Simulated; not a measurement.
Reaction (ligand exchange at the Al–S bond): `C[S][Al]([F])[SiH3]` + NH₃ → `[NH2][Al]([F])[SiH3]` + CH₃SH

Program: an electronic-structure code. Geometries: PBE0-D4/def2-TZVP. ΔE: electronic, gas phase. CCSD(T)/CBS adds triple-zeta CCSD(T) − MP2 to the extrapolated MP2 energy (def2 sets, frozen cores). This one scheme is used for every species. DFT in def2-TZVPP. B3LYP here is the variant with VWN-RPA as its local correlation; programs differ in this. Each species was taken in one conformer, which may not be the lowest.

`C[S][Al]([F])[SiH3]`:

Z-matrix (Å, degrees):
```
C
S 1 1.823
H 1 1.089 2 108.4
H 1 1.090 2 112.4 3 120.4
H 1 1.089 2 108.7 3 -118.8
Al 2 2.165 1 101.9 3 -123.6
Si 6 2.445 2 126.3 1 0.4
F 6 1.651 2 115.6 1 -179.3
H 7 1.489 6 112.5 2 12.3
H 7 1.488 6 110.2 2 132.9
H 7 1.489 6 110.1 2 -107.9
```

NH₃:

Z-matrix (Å, degrees):
```
N
H 1 1.013
H 1 1.013 2 107.1
H 1 1.013 2 107.1 3 -114.5
```

`[NH2][Al]([F])[SiH3]`:

```xyz
9

N    -0.338   -1.308   -1.510
Al   -0.088   -0.875    0.177
F    -0.115   -2.106    1.282
Si    0.284    1.415    0.921
H    -0.342   -0.646   -2.269
H    -0.496   -2.241   -1.855
H    -0.791    1.860    1.852
H     1.584    1.547    1.636
H     0.302    2.354   -0.236
```

CH₃SH:

Cartesian coordinates in Å:
```
C 0.124 0.327 -0.345
S -0.193 -1.327 0.307
H -0.769 0.949 -0.308
H 0.411 0.193 -1.388
H 0.945 0.813 0.181
H -0.519 -0.955 1.554
```

| level | ΔE (kJ/mol) | difference from CCSD(T)/CBS |
| --- | --- | --- |
| PBE-D4 | 20.2 | 6.3 |
| r2SCAN-D4 | 14.7 | 0.8 |
| PBE0-D4 | 19.0 | 5.1 |
| B3LYP-D4 | 11.3 | -2.6 |
| ωB97X-V | 10.1 | -3.8 |
| ωB97M-V | 10.9 | -3.0 |
| B2PLYP | 7.4 | -6.5 |
| PBE | 16.1 | 2.2 |
| r2SCAN | 13.5 | -0.4 |
| PBE0 | 15.1 | 1.2 |
| B3LYP | 4.7 | -9.2 |
| HF/def2-TZVPP | 0.9 | -13.0 |
| MP2/def2-TZVPP | 12.8 | -1.1 |
| SCS-MP2/def2-TZVPP | 8.0 | -5.9 |
| CCSD/def2-TZVPP | 7.5 | -6.4 |
| CCSD(T)/def2-TZVPP | 10.9 | -3.0 |
| HF/def2-QZVPP | -0.2 | -14.1 |
| MP2/def2-QZVPP | 14.1 | 0.2 |
| SCS-MP2/def2-QZVPP | 9.5 | -4.4 |
| HF/CBS(def2) | -0.3 | -14.2 |
| MP2/CBS(def2) | 15.7 | 1.8 |
| CCSD/CBS(def2) | 10.5 | -3.4 |
| CCSD(T)/CBS | 13.9 | 0 |

Largest T1 diagnostic among the species: 0.013.

The D4 term adds +6.6 kJ/mol with B3LYP and +3.9 kJ/mol with PBE0; it sums over pairs of atoms, weighted by their polarisabilities, and B3LYP, whose exchange is more repulsive, gets the larger term. In def2-TZVPP, CCSD(T) changes the Hartree–Fock value by +10.0 kJ/mol (the triples alone add +3.4 kJ/mol) and MP2 changes it by +11.8 kJ/mol.

CCSD(T)/CBS has its own doubt, a few kJ/mol and more with outer-core shells, so smaller differences from it don't rank the levels.

Wall times of runs on species here (4 to 11 atoms): B97M-V/def2-TZVPP single point (3 runs), 0.9 to 12 s each; PBE-D4/def2-TZVPP single point (4 runs), 0.4 to 3.1 s each; r2SCAN-D4/def2-TZVPP single point (4 runs), 0.65 to 6.5 s each; wB97M-V/def2-TZVPP single point (4 runs), 1.1 to 15 s each; PBE0-D4/def2-TZVP relaxation (4 runs), 2.4 to 48 s each; CCSD(T)/def2-TZVPP single point (4 runs), 1.4 s to 3.3 min each. They ran on 2 to 4 threads of various AMD EPYC, Arm Neoverse and Intel Xeon processors. The hosts were shared, and the program was a development build.
